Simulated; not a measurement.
The numbers below are computed, except where a source is named.
Lr2+, 101 electrons, occupied as [Rn] 5f14 7s1 (the NIST ground configuration). Level of theory: scalar-relativistic Kohn-Sham, BLYP, spin-polarised, spherical densities, finite nucleus; open shells are filled with parallel spins first (spin-orbit coupling, left out, can overturn this in heavy ions); Fermi nuclear charge, rms radius 5.95 fm (estimated from 0.836 A^(1/3) + 0.57 fm) (a radial shooting solver on a logarithmic mesh with Libxc functionals).

Local quantities along the radius. ELF = 1/(1 + alpha^2) is the electron localisation function; alpha = (tau - tau_W)/tau_unif compares the Pauli kinetic energy density with that of the uniform gas (summed over spins); 4 pi r^2 rho is in e/bohr; r v_xc is r times the local exchange-correlation potential of spin up (hartree bohr); -r V(r) is the screened charge that the Kohn-Sham potential of spin up presents (atomic units). tau is taken from the large components.

| r (bohr) | ELF | alpha | 4 pi r^2 rho | r v_xc | -r V(r) |
|---|---|---|---|---|---|
| 0.0007788 | 1.000 | 0.01654 | 30.79 | -0.1722 | 102.4 |
| 0.001064 | 1.000 | 0.02005 | 44.02 | -0.1985 | 102.2 |
| 0.001453 | 0.999 | 0.02537 | 61.41 | -0.2315 | 101.9 |
| 0.001986 | 0.999 | 0.03391 | 83.00 | -0.2716 | 101.5 |
| 0.002713 | 0.998 | 0.04864 | 107.5 | -0.3180 | 100.9 |
| 0.003736 | 0.994 | 0.07745 | 132.2 | -0.3700 | 100.1 |
| 0.005104 | 0.982 | 0.1368 | 149.9 | -0.4207 | 99.09 |
| 0.006973 | 0.930 | 0.2747 | 155.3 | -0.4652 | 97.76 |
| 0.009526 | 0.733 | 0.6041 | 146.7 | -0.4981 | 96.05 |
| 0.01301 | 0.415 | 1.187 | 134.7 | -0.5231 | 93.84 |
| 0.01792 | 0.355 | 1.347 | 141.4 | -0.5750 | 90.97 |
| 0.02448 | 0.590 | 0.8344 | 176.6 | -0.7108 | 87.50 |
| 0.03345 | 0.749 | 0.5788 | 208.6 | -0.8441 | 83.19 |
| 0.04569 | 0.610 | 0.8002 | 193.5 | -0.8956 | 77.96 |
| 0.06243 | 0.350 | 1.363 | 166.1 | -0.9080 | 71.76 |
| 0.08528 | 0.565 | 0.8773 | 193.0 | -1.104 | 64.69 |
| 0.1174 | 0.676 | 0.6928 | 195.6 | -1.242 | 56.56 |
| 0.1604 | 0.342 | 1.386 | 139.4 | -1.174 | 47.99 |
| 0.2192 | 0.574 | 0.8621 | 150.8 | -1.402 | 39.28 |
| 0.2995 | 0.677 | 0.6907 | 131.2 | -1.487 | 30.86 |
| 0.4091 | 0.299 | 1.530 | 65.25 | -1.252 | 23.29 |
| 0.5589 | 0.581 | 0.8484 | 57.74 | -1.409 | 16.71 |
| 0.7697 | 0.569 | 0.8704 | 43.90 | -1.426 | 11.01 |
| 1.052 | 0.466 | 1.070 | 24.50 | -1.309 | 7.088 |
| 1.437 | 0.508 | 0.9833 | 12.26 | -1.172 | 4.727 |
| 1.962 | 0.330 | 1.424 | 4.228 | -0.9382 | 3.475 |
| 2.681 | 0.181 | 2.126 | 1.125 | -0.7496 | 2.910 |
| 3.663 | 0.509 | 0.9825 | 0.3159 | -0.5907 | 2.624 |
| 5.044 | 0.847 | 0.4253 | 0.04843 | -0.3706 | 2.374 |
| 6.891 | 0.866 | 0.3926 | 0.002311 | -0.2280 | 2.228 |

On this mesh the ELF has minima near r = 0.015, 0.062, 0.16, 0.41, 1.1, 2.7 bohr, which separate the shells, and maxima near 0.033 (0.75), 0.10 (0.69), 0.26 (0.70), 0.66 (0.64), 1.4 (0.51), 5.9 (0.88).

Self-consistent cycle (total energy in hartree, residual of the potential): 1: -37468.31420, 3e+01; 2: -37491.60409, 1e+01; 3: -37493.54648, 2e+00; 4: -37492.44263, 1e+00; 5: -37492.70459, 3e-01; 6: -37492.73552, 5e-02; 7: -37492.73759, 1e-02; 8: -37492.73765, 4e-03; 9: -37492.73767, 6e-04; 10: -37492.73767, 2e-04; 11: -37492.73767, 2e-05; 12: -37492.73767, 1e-06; 13: -37492.73767, 8e-08; 14: -37492.73767, 3e-08; 15: -37492.73767, 1e-08.

Cost: the calculation behind this needed 0.45 s of wall time on one thread of Intel Xeon Platinum 8488C. The host was shared with other jobs, which can slow a run.
